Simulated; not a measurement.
# Which is lower?

Two relaxed structures of C₂H₅BCl (charge +1), closed shell (PBE0-D4/def2-TZVP; forces vanish, vibrations not checked).

A:

C1  (0.037, 1.278, -0.374)
C2  (-0.583, 0.234, 0.214)
B3  (0.299, -0.797, 0.817)
Cl4  (-0.634, -2.251, 1.632)
H5  (1.120, 1.356, -0.401)
H6  (-0.518, 2.085, -0.844)
H7  (-1.669, 0.194, 0.219)
H8  (0.367, -2.962, 2.054)
H9  (1.467, -0.940, 0.919)
(Å)

B:

```
atom    x (Å)    y (Å)    z (Å)
  C1  -0.2023   0.2846   0.3600
  C2  -1.2224  -0.0780  -0.5932
  B3   1.1294  -0.4314   0.5888
 Cl4   0.4251  -1.3687   1.8776
  H5  -1.1068   0.7631  -1.3189
  H6  -0.4307   1.1198   1.0291
  H7  -2.2418   0.0296  -0.2161
  H8  -1.0565  -1.0063  -1.1356
  H9   2.2273  -0.4551   0.1596
```

Computed with an electronic-structure code (basis: def2-TZVPP); correlated methods freeze the cores. B3LYP uses VWN-RPA correlation.

Q: Which structure is lower at CCSD(T), and by how much? (An estimate is asked for; the value comes from the calculation.)

A: By the calculation: B, by 2.34 kcal/mol (electronic energy, against the other). By their contacts, A is C₂H₅BCl ([CH2][CH][BH][ClH]), total charge +1 and B is C₂H₅BCl ([CH3][CH][BH][Cl]), total charge +1.

All methods give the same order:

```
   method  E(B) − E(A) (kcal/mol)
   PBE-D4                   -6.84
r2SCAN-D4                   -7.59
  PBE0-D4                   -6.49
 B3LYP-D4                   -5.47
  wB97M-V                   -4.93
       HF                   -6.94
      MP2                   -0.89
     CCSD                   -2.85
  CCSD(T)                   -2.34
```

The T1 diagnostic stays at or below 0.018.

Labels in which every atom is bracketed show which atoms are joined, not bond orders.

For scale, one of the runs: CCSD(T)/def2-TZVPP, 205 basis functions, launched by `dft run in.yaml --threads 2 --pin off --events-out ev --progress --plain --max-ram 4352MiB`. Hardware: 2 CPU threads of an AMD EPYC 7B13, shared host. Wall time 49 s; peak host memory 2.6 GiB.
